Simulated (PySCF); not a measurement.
Cost against size for one kind of job: PySCF, GIAO PBE0/pcSseg-1 NMR shielding, non-relativistic, gas phase; work: shieldings, ring-centre shieldings, charges and field gradients. Hardware: one thread, Arm Neoverse V1 (aarch64) (shared host). Other jobs ran on the host; a repeat could differ by tens of per cent or more.

```csv
species (SMILES),atoms,electrons,basis functions,SCF cycles,wall time
C=[C]1C=C[O][GeH2]1,12,70,156,12,17 s
CC1(C(F)F)CCC1,18,64,186,12,38 s
FC(F)=C(F)[C@]1(C(F)(F)F)CO1,14,94,214,14,?
CB(C)Pc1ccsc1,19,82,217,14,40 s
C#C[C@@H]1C[C@@H](BC=C)[Se]1,18,90,222,13,?
C=C[C@@]1(C#N)C[NH][GeH2][CH2]1,19,92,227,13,60 s
COC[C@H]1CCCNC1,24,72,228,14,56 s
CCP1(=N)CCC(=O)CC1,24,86,247,15,61 s
FC(F)(F)CC[C+]1CCCC1,23,86,247,13,64 s
```

Question: Estimate the withheld figures.

Answer: `FC(F)=C(F)[C@]1(C(F)(F)F)CO1`: 51 s; `C#C[C@@H]1C[C@@H](BC=C)[Se]1`: 77 s.

Question: Which species took longest, and how many times the shortest run?

Answer: `C#C[C@@H]1C[C@@H](BC=C)[Se]1`, at 77 s: about 4.5 times the shortest (17 s).
